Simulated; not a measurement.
`C[SiH2][O][ZnH]` + H–F → `[F][ZnH]` + `C[SiH2]O` at 400 K and 1 bar (ligand exchange at a Zn–O bond).

Program: an electronic-structure code. Geometries: PBE0-D4/def2-TZVP. ΔE: electronic, gas phase. CCSD(T)/CBS is the MP2 limit (def2-TZVPP, def2-QZVPP) plus CCSD(T) − MP2 in def2-TZVPP, frozen cores. This one scheme is used for every species. Scalar relativity is left out up to krypton. One conformer a species, not always the lowest.

```
          species  CCSD(T)/CBS energy (Eh)  H − E (kJ/mol)  S (J/(mol·K))
`C[SiH2][O][ZnH]`              -2184.36423           202.0          395.7
              H–F               -100.39570            36.5          182.2
       `[F][ZnH]`              -1878.79355            36.6          246.9
       `C[SiH2]O`               -405.96945           203.1          323.7
```

H − E and S are ideal-gas, rigid-rotor, harmonic terms from PBE0-D4/def2-TZVP, for one conformer and one mirror image of each species. 1 Eh = 2625.50 kJ/mol, R = 8.31446 J/(mol·K).

By hand: ΔE, ΔH, ΔS and ΔG.

ΔE = (-1878.79355) + (-405.96945) − (-2184.36423) − (-100.39570) = -0.00307 Eh = -8.1 kJ/mol. Δ(H − E) = 36.6 + 203.1 − 202.0 − 36.5 = 1.2, so ΔH = -6.9 kJ/mol. ΔS = 246.9 + 323.7 − 395.7 − 182.2 = -7.3 J/(mol·K). ΔG = -6.9 − 400 × (-7.3)/1000 = -4.0 kJ/mol.

By hand: the equilibrium constant, and the temperature at which ΔG would vanish if ΔH and ΔS stayed fixed.

log₁₀ K = −ΔG/(RT ln 10) = 0.5. ΔG = 0 at ΔH/ΔS = 945 K, though so small a ΔH makes that figure unsure.

TΔS isn't small against ΔH here. The sign of ΔG lies within the doubt. A doubt of 5 kJ/mol in ΔE shifts log₁₀ K by 0.7 here. Other conformers and mirror images would add mixing entropy, several J/(mol·K) or more a flexible species. Modes under 60 cm⁻¹, often nearly free rotors, make the harmonic entropy too high. These are equilibria of isolated gas molecules and say nothing of rates. Largest T1 diagnostic: 0.018 (customary marks: 0.02 for closed shells, 0.045 for open ones).

Wall times of runs on species here (2 to 10 atoms): PBE0-D4/def2-TZVPP single point (4 runs), 0.15 to 4.6 s each on 2 threads; CCSD(T)/def2-QZVPP single point (2 runs), 0.75 to 12 s each on 2 threads, plus one NVIDIA H100 GPU for one of the runs; CCSD(T)/def2-TZVPP single point (2 runs), 0.25 to 56 s each on 2 threads; PBE0-D4/def2-TZVP vibrational analysis (4 runs), 1.2 s to 2.3 min each on 2 threads, plus one NVIDIA H100 GPU for one of the runs. The processor was AMD EPYC 7R13 (where recorded). Some hosts and some GPUs were shared, and the program was a development build.
